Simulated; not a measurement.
Bk90+, configuration [He] 2s2 2p3 (the NIST ground configuration).

All-electron calculation, scalar-relativistic Kohn-Sham, PBE, spin-polarised, spherical densities, point nucleus; open shells are filled with parallel spins first (spin-orbit coupling, left out, can overturn this in heavy ions). Program: a radial shooting solver on a logarithmic mesh with Libxc functionals.

Energy parts (eV):
part                       energy
total                  -467771.60
kinetic                 623193.84
electron-nucleus      -1104225.31
Hartree                  17367.22
exchange-correlation     -4107.35

Orbitals (lengths in bohr, moments of r in powers of bohr; <r^-3> diverges for s and p1/2; r(max) is where P^2 peaks):
\begin{tabular}{lrrrrr}
orbital & occ. & eigenvalue (eV) & <r> & r(max) & <r^-3> \\ \hline
1s up & 1 & -143820.6 & 0.01254 & 0.007328 & - \\
1s down & 1 & -143749.0 & 0.01254 & 0.007325 & - \\
2s up & 1 & -35611.12 & 0.05153 & 0.04372 & - \\
2s down & 1 & -35475.92 & 0.05161 & 0.04375 & - \\
2p up & 3 & -30968.76 & 0.04837 & 0.03771 & 63910 \\
2p down & 0 & -30820.37 & 0.04847 & 0.03777 & 63730 \\
3s up & 0 & -14833.10 & 0.1237 & 0.1177 & - \\
3s down & 0 & -14791.33 & 0.1239 & 0.1179 & - \\
3p up & 0 & -13478.09 & 0.1251 & 0.1191 & 19840 \\
3p down & 0 & -13435.05 & 0.1254 & 0.1193 & 19790 \\
3d up & 0 & -12739.38 & 0.1106 & 0.09423 & 2252 \\
3d down & 0 & -12689.35 & 0.1110 & 0.09461 & 2226 \\
\end{tabular}

The highest occupied level is 2p up at -30969 eV. Spin moment in Bohr magnetons: 3. The density falls to 0.001 e/bohr^3 at r = 0.23 bohr.

The calculation behind this took 0.13 s on one thread (processor not recorded).
